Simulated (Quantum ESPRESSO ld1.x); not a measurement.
One sound ld1.x (Quantum ESPRESSO 7.5) input for neutral radon gives E = -23544.399 hartree in 27 iterations:

```
 &input
    zed=86.0,
    iswitch=1,
    rel=1,
    lsd=1,
    dft='SLA-VWN',
    config='[Rn]',
    verbosity='high',
    prefix='ld1',
    max_out_wfc=37,
    file_charge='ld1.rho',
 /
```

Changed or added lines, one case at a time, and what came of them:

- dft='BLYP': silently wrong. The run ends normally, but in this build (ld1.x 7.5) Etot and Exc of a spin-polarised run lack the gradient corrections of exchange and correlation and come out near their LSDA values (nitrogen, PBE: -54.132 hartree against -54.536 from two other codes). The eigenvalues and orbitals are those of the GGA; the energies must not be used.
- rel=-1: refused. The program stops in ld1_readin with "wrong rel": rel takes 0, 1 or 2.
- zed=-3.0: refused. The program stops in ld1_readin with "wrong nuclear charge zed:  -3.00": zed must lie above 0 and at most 103.
- relpert=.true. (without lsd): refused. The program stops in ld1_readin with "perturbative SO-splitting for AE calculations with rel=0 only": the perturbative correction needs rel = 0.
- tr2=1e-22: usable despite the warning. The threshold lies below the rounding noise, so the cycle runs to its limit and warns, but the energy differs from the sound run by less than 1e-5 hartree.
- config='[Rn] 5g1': refused. The program stops in el_config with "l not found:G": the config string knows s, p, d and f alone.
- rel=2: refused. The program stops in ld1_readin with "local spin density and spin-orbit not allowed": spin polarisation goes with rel = 0 or 1 alone.
